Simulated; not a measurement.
Species: Ac IX. Configuration: [Hg] 6p1. Method: scalar-relativistic Kohn-Sham, PBEsol, spin-polarised, spherical densities, finite nucleus; open shells are filled with parallel spins first (spin-orbit coupling, left out, can overturn this in heavy ions); Fermi nuclear charge, rms radius 5.6697 fm; computed with a radial shooting solver on a logarithmic mesh with Libxc functionals.

Normalised radial functions P(r) = r R(r), r in bohr:

| r | 6s up |
|---|---|
| 0.00117 | 0.0700 |
| 0.00156 | 0.0835 |
| 0.002081 | 0.0979 |
| 0.002797 | 0.1127 |
| 0.003731 | 0.1251 |
| 0.004976 | 0.1324 |
| 0.006637 | 0.1300 |
| 0.008923 | 0.1115 |
| 0.0119 | 0.0718 |
| 0.01587 | 0.0075 |
| 0.02134 | -0.0787 |
| 0.02846 | -0.1609 |
| 0.03796 | -0.2008 |
| 0.05063 | -0.1501 |
| 0.06808 | 0.0147 |
| 0.0908 | 0.2124 |
| 0.1211 | 0.2763 |
| 0.1628 | 0.0607 |
| 0.2172 | -0.2888 |
| 0.2896 | -0.3679 |
| 0.3863 | 0.0389 |
| 0.5194 | 0.5322 |
| 0.6927 | 0.4193 |
| 0.9239 | -0.3049 |
| 1.242 | -0.9444 |
| 1.657 | -0.9166 |
| 2.21 | -0.4672 |
| 2.947 | -0.1223 |
| 3.963 | -0.0132 |
| 5.285 | -0.0005 |

6s up: eigenvalue -127.30 eV, 5 radial nodes at r = 0.0163, 0.0666, 0.171, 0.379, 0.830 bohr, <r> = 1.48 bohr, 90 % of the charge inside 2.07 bohr.

Cost: the calculation behind this needed 0.28 s of wall time on one thread (processor not recorded).
